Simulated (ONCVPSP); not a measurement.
## Building the ONCV potential for molybdenum (Mo) (PBE, scalar-relativistic).

ONCVPSP 4.0.1 input, shortened (lines: element, Z, core and valence counts, functional; n l f; lmax; l rc ep ncon nbas qcut; lloc lpopt rc5 dvloc0; l nproj debl; icmod fcfact rcfact), PBE, scalar-relativistic:

```
  Mo 42.00    8    1        4      upf
    1    0    2.00
    2    0    2.00
    2    1    6.00
    3    0    2.00
    3    1    6.00
    3    2   10.00
    4    0    2.00
    4    1    6.00
    4    2    3.00
    2
    0    1.70    0.12    5    8    5.00
    1    2.05    0.15    4    7    3.90
    2    1.95    0.00    4    9    7.50
    4    5    1.35    4.00
    0    2    3.60
    1    2    0.40
    2    2    1.40
    3    5.00    1.50
```

(1) Does this generation succeed?

Answers

(1) No. ONCVPSP 4.0.1 stopped with "optimize: ERROR ps0norm > uunorm, code will stop": the continuity conditions at rc already need more norm inside rc than the all-electron wave has, so norm conservation cannot be met. It happened in the s channel.

Run time: the ONCVPSP run behind this lasted 0.66 s of wall time on one thread (processor not recorded).
